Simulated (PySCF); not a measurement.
BF2I, singlet, geometry from GFN2-xTB (core potentials on I).

PySCF was given this input:
```python
from pyscf import gto, scf, dft, solvent

mol = gto.Mole()
mol.atom = '''
    B    -0.99318531    0.58081589   -0.59232588
    F    -2.17850459    0.03723012   -0.63419204
    F    -0.86903896    1.75669555   -1.14379190
    I     0.61120412   -0.35942284    0.35780160
'''
mol.basis = 'def2-svp'
mol.ecp = {'I': 'def2-svp'}
mol.verbose = 3
mol.build()

mf = dft.RKS(mol)
mf.xc = 'm062x'
mf = mf.PCM()
mf.with_solvent.method = 'IEF-PCM'
mf.with_solvent.eps = 4.7113
mf.kernel()
```

What is the computed number of basis functions (M062X/def2-SVP, IEF-PCM(chloroform) in PySCF)?

68

Estimate the nuclear repulsion energy that M062X/def2-SVP, IEF-PCM(chloroform) returns for this input.

167.1965 Eh

Estimate the HOMO-LUMO gap that M062X/def2-SVP, IEF-PCM(chloroform) returns for this input.

9.87 eV
